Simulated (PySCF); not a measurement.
## A survey of ¹⁷O NMR shifts

All values are calculated (PySCF): NMR shieldings at PBE0/pcSseg-1/GIAO, geometry: GFN2-xTB. No solvent, one computed conformer, relativity neglected, averaged over atoms made equivalent by symmetry, fast rotation or ring inversion.

Shieldings were converted by a linear fit to measured shifts: ¹⁷O (scatter 10.7 ppm rms, 12.2 ppm with the 3 outliers that the fit left out vs liquid water, solution or neat liquid). Occasional misses reach two or three times the rms, and more in compound classes unlike the fitted ones.

Question: Give the ¹⁷O shifts of `c1ccc2pcoc2c1`, `O=C=NC1CC1`, `CO[SiH2]/C=C(/O[SiH3])[SiH2]Cl`, `Cc1cocn1`, `C=COCC#N`, `Cc1ncco1`.

Answer: 
| compound | environment | δ (ppm) |
| --- | --- | --- |
| c1ccc2pcoc2c1 | aromatic ring oxygen | 252.2 |
| O=C=NC1CC1 | carbonyl oxygen | 82.2 |
| [CH3:1][O:2][SiH2:3]/[CH:4]=[C:5](/[O:6][SiH3:7])[SiH2:8][Cl:9] | O6: oxygen bonded to C, Si | 88.5 |
| [CH3:1][O:2][SiH2:3]/[CH:4]=[C:5](/[O:6][SiH3:7])[SiH2:8][Cl:9] | O2: oxygen bonded to C, Si | -38.5 |
| Cc1cocn1 | aromatic ring oxygen | 256.8 |
| C=COCC#N | ether oxygen | 74.0 |
| Cc1ncco1 | aromatic ring oxygen | 253.0 |

Run times: 6 timed runs behind this (PBE0/pcSseg-1 NMR shielding; inputs of 11 to 20 atoms) took 9.4 to 93 s of wall time each (median 14 s), on one thread of Arm Neoverse N1 (where recorded). Some hosts were shared with other jobs, which can slow a run.
